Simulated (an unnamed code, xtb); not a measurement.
PBE against PBE0 for [H5O4Si]+ (SMILES O[Si](O)(O)[OH2+]), multiplicity 1. Each level is taken at its own relaxed geometries (xtb for GFN2-xTB; the unnamed code for the rest; where no basis is named, def2-TZVP; DFT functionals carry a dispersion term only where D3 is named).

The structure compared is the lowest at PBE0 among those that both levels reach and that pass the checks made (modes over 15 cm⁻¹, clear bonding, no singlet with degenerate open orbitals and, where defined, T1 under 0.022 for singlets or 0.03 for open shells and <S²> within 0.1 of the pure value). Its geometry at PBE0:

```xyz
10

O      0.4985    -0.3023     1.6153
Si     0.3192    -0.0864     0.0519
O      0.2104    -1.3432    -0.9213
O      1.0773     1.2048    -0.4838
O     -1.4207     0.3678    -0.1303
H      0.3428    -1.1283     2.0802
H      0.8997    -1.6383    -1.5211
H      1.7569     1.6667     0.0143
H     -1.7814     1.2013     0.2078
H     -1.9027     0.0581    -0.9131
```
Charge +1, spin multiplicity 1.

| quantity | GFN2-xTB | PBE | PBE0 | PBE − PBE0 |
|---|---|---|---|---|
| mean O–H bond (Å) | 0.961 | 0.975 | 0.964 | +0.011 |
| shortest O–Si bond (Å) | 1.584 | 1.606 | 1.588 | +0.017 |
| longest O–Si bond (Å) | 1.840 | 1.838 | 1.807 | +0.031 |
| highest mode (cm⁻¹) | 3646 | 3755 | 3908 | -153 |
| harmonic zero-point energy (kcal/mol) | 40.27 | 41.99 | 43.50 | -1.51 |

The ab initio and DFT runs are restricted. Only some starts were tried; other isomers or loose complexes may lie lower. Modes are matched by rank, not by symmetry. 

PBE0 is itself an approximate functional, so these are differences between two approximations. Differences are taken before rounding.
Bonds are judged by distance (1.2 times the sum of covalent radii, 1.32 for bridging hydrogen, 1.5 where pieces are held stiffly; atoms across a flat four-ring of two O, N, S or halogen bridges, and doubly bridged s-block atoms, are not joined).
